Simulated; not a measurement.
Species: V19+. Configuration: [He] 2s2 (the NIST ground configuration). Method: non-relativistic Kohn-Sham, PBE, spin-polarised, spherical densities, point nucleus; computed with a radial shooting solver on a logarithmic mesh with Libxc functionals.

Unscreened Slater integrals over Kohn-Sham orbitals (hartree). They are taken over the spin-up orbitals.

\begin{tabular}{lr}
integral & value \\ \hline
F0(2s,2s) & 3.2332 \\
F0(2s,1s) & 4.5179 \\
G0(2s,1s) & 0.45037 \\
F0(1s,1s) & 14.104 \\
\end{tabular}

The run behind this needed 0.04 s of wall time on one thread (processor not recorded).
